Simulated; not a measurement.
Start from `C[O][In]([NH2])[F]` and change one atom or group to get `C[O][In]([CH3])[F]`.

PBE0-D4/def2-TZVP geometries, multiplicity 1. Each molecule was computed in one conformer, which needn't be the lowest.

Elements past krypton have def2 core potentials.

```
                               property  `C[O][In]([NH2])[F]`
    HOMO–LUMO gap (PBE/def2-TZVPP) / eV                  3.51
   HOMO–LUMO gap (PBE0/def2-TZVPP) / eV                  5.92
      LUMO energy (PBE/def2-TZVPP) / eV                 -2.65
  LUMO energy (ωB97M-V/def2-TZVPP) / eV                  0.08
HOMO–LUMO gap (ωB97M-V/def2-TZVPP) / eV                 10.14
     LUMO energy (PBE0/def2-TZVPP) / eV                 -1.75
```

(1) What does the change do to each property? (An estimate is asked.)

Answers

(1) The calculation gave: 
```
                               property  `C[O][In]([CH3])[F]`  shift
    HOMO–LUMO gap (PBE/def2-TZVPP) / eV                  3.93   0.42
   HOMO–LUMO gap (PBE0/def2-TZVPP) / eV                  6.31   0.39
      LUMO energy (PBE/def2-TZVPP) / eV                 -2.11   0.54
  LUMO energy (ωB97M-V/def2-TZVPP) / eV                  0.45   0.37
HOMO–LUMO gap (ωB97M-V/def2-TZVPP) / eV                 10.39   0.25
     LUMO energy (PBE0/def2-TZVPP) / eV                 -1.22   0.53
```

With PBE0 the HOMO rises by 0.14 eV and the LUMO rises by 0.53 eV, so the gap widens by about 0.39 eV. PBE moves the HOMO by 0.12 eV and ωB97M-V by 0.12 eV.

Positive LUMOs are unbound, so they and the gaps depend on the basis.

Wall-clock times of runs on species here (10 to 11 atoms): PBE0-D4/def2-TZVPP single point (2 runs), 3.1 to 3.8 s each on 2 to 4 threads; PBE0-D4/def2-TZVP vibrational analysis (2 runs), 1.7 to 2.9 min each on 2 to 4 threads, plus one NVIDIA H100 GPU for one of the runs. They ran on AMD EPYC 7R13 or Arm Neoverse V2. The hosts and some GPUs were shared with other jobs. The program was a development build.
